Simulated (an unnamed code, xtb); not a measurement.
One start, two levels: SiCBr4, start arrangement: two monomers face to face.

```xyz
6

Si    -0.4435    -0.9400    -0.9894
C      0.4435     0.9400     0.9894
Br    -0.5654     0.7594    -2.5493
Br    -0.3215    -2.6394     0.5705
Br    -1.4177     1.2777     1.5028
Br     2.3046     0.6023     0.4761
```
Charge 0, spin multiplicity 1.

With GFN2-xTB (xtb 6.7.1) the first stationary point (first-order saddle, 36i cm⁻¹; Cs) lies 126.2 kcal/mol below the start; after following the imaginary mode down by a further 8.65 kcal/mol, the atoms rearrange to a network that is three-dimensional, 5 bonds (4 Br with 1 neighbour, 1 C with 3 neighbours, 1 Si with 3 neighbours), SMILES BrC(Br)=[Si](Br)Br; point group Cs.

**Question.** What does PBE-D3(BJ)/def2-TZVP, restricted (unnamed code) give from the same start?

**Answer.** A different structure: the first stationary point (first-order saddle, 112i cm⁻¹; Cs) lies 122.7 kcal/mol below the start; after following the imaginary mode down by a further 16.0 kcal/mol, the atoms rearrange to a network that is three-dimensional, 5 bonds (4 Br with 1 neighbour, 1 C with 2 neighbours, 1 Si with 4 neighbours), SMILES Br[C][Si](Br)(Br)Br; point group C1.
Bond lengths (Å): Si1–C2 1.889, Si1–Br3 2.230, Si1–Br4 2.218, Si1–Br5 2.233, C2–Br6 1.853; angles (°): C2–Si1–Br3 123.8, C2–Si1–Br4 105.4, C2–Si1–Br5 95.4, Br3–Si1–Br4 109.5, Br3–Si1–Br5 110.1, Br4–Si1–Br5 112.0, Si1–C2–Br6 112.9. PBE-D3(BJ): Another start of this set ends 7.05 kcal/mol lower at this level (BrC(Br)=[Si](Br)Br; Cs).
PBE-D3(BJ): At the end point: The multiplicity was held at 1; other spin states were not compared, and one may lie lower. Bonds are judged by distance (1.2 times the sum of covalent radii, 1.32 for bridging hydrogen, 1.5 where pieces are held stiffly; atoms across a flat four-ring of two O, N, S or halogen bridges, and doubly bridged s-block atoms, are not joined).
